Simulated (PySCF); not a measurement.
**$^{33}$S chemical shifts**

- GIAO PBE0/pcSseg-1 shieldings
- coordinates at the GFN2-xTB level
- code: PySCF
- no solvent model, a single conformation, relativity neglected, rapidly exchanging positions averaged

Shieldings were converted by a linear fit to measured shifts: $^{33}$S: δ = 158.28 − 0.937σ (rms 33.3 ppm, 20 shifts vs sulfate, solution or neat liquid). Occasional misses reach two or three times the rms, and more in compound classes unlike the fitted ones.

Task: Give the $^{33}$S shifts of `CC[P@H](=O)CSC`, `C=C1[C@@H](C#N)[C@H](C)C[S@@]1=O`.

Result: 
```json
{"compound": "CC[P@H](=O)CSC", "environment": "sulfide sulfur", "δ (ppm)": "-387"}
{"compound": "C=C1[C@@H](C#N)[C@H](C)C[S@@]1=O", "environment": "sulfoxide sulfur", "δ (ppm)": "37"}
```

Task: Order these by $^{33}$S shift, lowest first.
A. CC[P@H](=O)CSC
B. O=S(=O)(F)c1ccccc1
C. COc1csc(C(=O)F)c1
D. C#C[C@@H]1CNC(=O)[C@@H]1SC
E. F[C@@H]1CC(=S)[C@@H](Cl)C1
F. CSc1pcpcc1C

Result: A (-387 ppm, sulfide sulfur), D (-330 ppm, sulfide sulfur), F (-239 ppm, sulfide sulfur), C (-114 ppm, aromatic ring sulfur), B (1 ppm, sulfonyl sulfur), E (686 ppm, thione sulfur).

Time and hardware: 8 timed runs behind this (PBE0/pcSseg-1 NMR shielding; inputs of 14 to 19 atoms) needed 38 s to 2 min of wall time each (median 55 s), on one thread of Arm Neoverse V1 or Intel Xeon at 2.7 GHz (where recorded). Some hosts were shared with other jobs, which can slow a run.
